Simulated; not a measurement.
Correlation energies from several functionals, in hartree. Species: Xe [Xe]; Sb [Kr] 4d10 5s2 5p3; Mn [Ar] 3d5 4s2; P14+ 1s1. Method: non-relativistic Kohn-Sham, PBE, spin-polarised, spherical densities, point nucleus; computed with a radial shooting solver on a logarithmic mesh with Libxc functionals. Every spin shell is full or empty, so the densities are truly spherical. Functionals are evaluated on that one density, not self-consistently.

| functional | Xe | Sb | Mn | P14+ |
|---|---|---|---|---|
| PW92 | -5.1784 | -4.8336 | -2.0527 | -0.055516 |
| VWN5 | -5.2004 | -4.8551 | -2.0627 | -0.055433 |
| PZ | -5.1791 | -4.8305 | -2.0420 | -0.056087 |
| Chachiyo | -5.1111 | -4.7689 | -2.0124 | -0.055136 |
| PBE | -2.9169 | -2.7024 | -1.0422 | -0.0061095 |
| PBEsol | -3.2957 | -3.0585 | -1.2050 | -0.0087022 |
| LYP | -2.7456 | -2.5542 | -1.0853 | 0 |
| PW91 | -3.1476 | -2.9194 | -1.1376 | -0.0098070 |
| AM05 | -4.8290 | -4.5055 | -1.8799 | -0.048410 |
| TPSS | -2.9189 | -2.7029 | -1.0469 | 0 |
| r2SCAN | -2.9247 | -2.7166 | -1.0664 | 0 |
| B95 | -3.5543 | -3.2835 | -1.2340 | 0 |

Time and hardware: 4 timed runs behind this took 0.04 to 0.2 s of wall time each, on one thread (processor not recorded).
